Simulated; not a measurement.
Reaction (formal exchange of groups at the Si–N bond): `BN([SiH3])[SiH2]C` + `CB(C)C` → `CB(C)C[SiH3]` + `BN[SiH2]C`

Gas-phase electronic energies from the program, PBE0-D4/def2-TZVP geometries. CBS: MP2 limit from def2 TZ/QZ plus the TZ coupled-cluster correction, frozen cores. This one scheme is used for every species. DFT in def2-TZVPP. One conformer a species, not always the lowest.

| level | ΔE (kJ/mol) |
| --- | --- |
| CAM-B3LYP-D4 | 29.6 |
| ωB97X-V | 27.8 |
| ωB97M-V | 27.5 |
| PBE-QIDH | 26.8 |
| revPBE | 17.3 |
| PBE0 | 21.4 |
| CCSD(T)/def2-TZVPP | 28.7 |
| HF/def2-QZVPP | 37.4 |

Q: What does CCSD(T)/CBS give? (An estimate is asked.)

A: Computed: +29.5 kJ/mol. The listed levels differ from it by 0.1, -1.7, -2.0, -2.7, -12.2, -8.1, -0.8, 7.9 kJ/mol.

Largest T1 diagnostic among the species: 0.012.

At CCSD(T), def2-SVP lies −4.2 kJ/mol from the extrapolated value and def2-TZVPP −0.8 kJ/mol. Leaving LDA and LC-ωPBE aside and taking each functional with its dispersion term where it has one, the values, not all of them listed here, spread over 13.6 kJ/mol, from PBE-D4 to BHLYP-D4. From PBE to PBE0 (25 % exact exchange), in def2-TZVPP and without D4, ΔE moves by +3.2 kJ/mol.

CCSD(T)/CBS has its own doubt, a few kJ/mol and more with outer-core shells, so smaller differences from it don't rank the levels.

Wall times of runs on species here: PBE0-D4/def2-TZVP vibrational analysis (4 runs), 69 s to 4.9 min each. They ran on 2 to 4 threads of various AMD EPYC, Arm Neoverse and Intel Xeon processors (where recorded), plus one NVIDIA H100 GPU for one of the runs. Some shared hosts and GPUs; development build.
